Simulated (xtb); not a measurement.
xtb input (GFN2-xTB):

```bash
xtb mol.xyz --gfn 2 --ohess tight --chrg -1 --uhf 0
```
mol.xyz:
```
3

Ge     1.71701761     0.46421921     0.03201784
Ge    -0.44793118     0.44989431     0.02387279
H     -1.28907100    -0.81276170    -0.01674862
```

Output:

```
           -------------------------------------------------
          |                Calculation Setup                |
           -------------------------------------------------

           -------------------------------------------------
          |                 G F N 2 - x T B                 |
           -------------------------------------------------

        Reference                      10.1021/acs.jctc.8b01176
      * Hamiltonian:
        H0-scaling (s, p, d)           1.850000    2.230000    2.230000
        zeta-weighting                 0.500000
      * Dispersion:
        s8                             2.700000
        a1                             0.520000
        a2                             5.000000
        s9                             5.000000
      * Repulsion:
        kExp                           1.500000    1.000000
        rExp                           1.000000
      * Coulomb:
        alpha                          2.000000
        third order                    shell-resolved
        anisotropic                    true
        a3                             3.000000
        a5                             4.000000
        cn-shift                       1.200000
        cn-exp                         4.000000
        max-rad                        5.000000

          ...................................................
          :                      SETUP                      :
          :.................................................:
          :  # basis functions                  21          :
          :  # atomic orbitals                  19          :
          :  # shells                            7          :
          :  # electrons                        10          :
          :  max. iterations                   250          :
          :  Hamiltonian                  GFN2-xTB          :
          :  restarted?                      false          :
          :  GBSA solvation                  false          :
          :  PC potential                    false          :
          :  electronic temp.          300.0000000     K    :
          :  accuracy                    1.0000000          :
          :  -> integral cutoff          0.2500000E+02      :
          :  -> integral neglect         0.1000000E-07      :
          :  -> SCF convergence          0.1000000E-05 Eh   :
          :  -> wf. convergence          0.1000000E-03 e    :
          :  Broyden damping             0.4000000          :
          :  net charge                         -1          :
          :  unpaired electrons                  0          :
          ...................................................

 iter      E             dE          RMSdq      gap      omega  full diag
   1     -4.4492739 -0.444927E+01  0.199E+01    1.26       0.0  T
   2     -4.4323602  0.169138E-01  0.109E+01    1.17       1.0  T
   3     -3.6017562  0.830604E+00  0.186E+01    1.96       1.0  T
   4     -4.4491379 -0.847382E+00  0.357E+00    1.18       1.0  T
   5     -4.4419744  0.716354E-02  0.215E+00    1.16       1.0  T
   6     -4.4524406 -0.104662E-01  0.137E+00    1.22       1.0  T
[...]
                 x           y           z       tot (Debye)
 q only:        0.872       1.270       0.018
   full:        0.608       0.876       0.005       2.710
molecular quadrupole (traceless):
                xx          xy          yy          xz          yz          zz
 q only:       -0.538      -3.029      -2.866      -0.074      -0.154       3.403
  q+dip:       -0.767      -3.194      -3.217      -0.091      -0.196       3.984
   full:       -3.059       1.615      -1.007       0.044      -0.116       4.066

           -------------------------------------------------
          |                Geometry Summary                 |
           -------------------------------------------------

      molecular mass/u    :      146.2630411
   center of mass at/Å    :        0.3726727       0.6149375       0.0317137
  moments of inertia/u·Å² :        0.4526324E+01   0.1864190E+03   0.1909453E+03
rotational constants/cm⁻¹ :        0.3724354E+01   0.9042874E-01   0.8828514E-01

 * 1 selected distances

     #   Z          #   Z                                           value/Å
     1  32 Ge       2  32 Ge                                      2.2657296 (max)

 * 1 distinct bonds (by element types)

   Z      Z             #   av. dist./Å        max./Å        min./Å
  32 Ge  32 Ge          1     2.2657296     2.2657296     2.2657296

           -------------------------------------------------
          |               Frequency Printout                |
           -------------------------------------------------
 projected vibrational frequencies (cm⁻¹)
eigval :       -0.00    -0.00    -0.00    -0.00     0.00     0.00
eigval :      119.10   361.14   697.74
 reduced masses (amu)
   1:  1.01   2: 72.63   3: 71.13   4: 72.63   5: 71.87   6: 72.21   7:  3.22   8: 72.48
   9:  1.62
 IR intensities (km·mol⁻¹)
   1:360.20   2:  0.52   3: 13.20   4:  0.52   5:  4.99   6:  3.76   7:118.27   8:  3.37
   9:******
 Raman intensities (Ä⁴*amu⁻¹)
   1:  0.00   2:  0.00   3:  0.00   4:  0.00   5:  0.00   6:  0.00   7:  0.00   8:  0.00
   9:  0.00
 output can be read by thermo (or use thermo option).
 writing <g98.out> molden fake output.
 recommended (thermochemical) frequency scaling factor: 1.0
           -------------------------------------------------
          |             Thermodynamic Functions             |
           -------------------------------------------------

c2v symmetry found (for desy threshold:  0.10E+00) used in thermo

          ...................................................
          :                      SETUP                      :
          :.................................................:
          :  # frequencies                           3      :
          :  # imaginary freq.                       0      :
          :  linear?                             false      :
          :  only rotor calc.                    false      :
          :  symmetry                              c2v      :
          :  rotational number                       2      :
          :  scaling factor                  1.0000000      :
          :  rotor cutoff                   50.0000000 cm⁻¹ :
          :  imag. cutoff                  -20.0000000 cm⁻¹ :
          :.................................................:

    mode    ω/cm⁻¹     T·S(HO)/kcal·mol⁻¹    T·S(FR)/kcal·mol⁻¹   T·S(vib)
   ------------------------------------------------------------------------
       1    119.10    -0.92871 ( 96.99%)    -0.79910 (  3.01%)    -0.92480
   ------------------------------------------------------------------------

   temp. (K)  partition function   enthalpy   heat capacity  entropy
                                   cal/mol     cal/K/mol   cal/K/mol   J/K/mol
 298.15  VIB   2.87                  728.811      4.291      4.528
         ROT  0.153E+05              888.752      2.981     22.133
         INT  0.440E+05             1617.564      7.272     26.662
         TR   0.171E+28             1481.254      4.968     40.833
Note: The following floating-point exceptions are signalling: IEEE_DENORMAL
normal termination of xtb
         TOT                        3098.8176    12.2399    67.4944   282.3965

       T/K    H(0)-H(T)+PV         H(T)/Eh          T*S/Eh         G(T)/Eh
   ------------------------------------------------------------------------
    298.15    0.493828E-02    0.762192E-02    0.320688E-01   -0.244468E-01
   ------------------------------------------------------------------------

         :::::::::::::::::::::::::::::::::::::::::::::::::::::
         ::                  THERMODYNAMIC                  ::
         :::::::::::::::::::::::::::::::::::::::::::::::::::::
         :: total free energy          -4.481201257887 Eh   ::
         ::.................................................::
         :: total energy               -4.456754413171 Eh   ::
         :: zero point energy           0.002683635444 Eh   ::
         :: G(RRHO) w/o ZPVE           -0.027130480160 Eh   ::
         :: G(RRHO) contrib.           -0.024446844716 Eh   ::
         :::::::::::::::::::::::::::::::::::::::::::::::::::::

optimized geometry written to: xtbopt.xyz

           -------------------------------------------------
          | TOTAL ENERGY               -4.456754413171 Eh   |
          | TOTAL ENTHALPY             -4.449132497595 Eh   |
          | TOTAL FREE ENERGY          -4.481201257887 Eh   |
          | GRADIENT NORM               0.000284279032 Eh/α |
          | HOMO-LUMO GAP               1.179649433214 eV   |
           -------------------------------------------------

------------------------------------------------------------------------
------------------------------------------------------------------------
 total:
 SCF:
 ANC optimizer:
 analytical hessian:
```
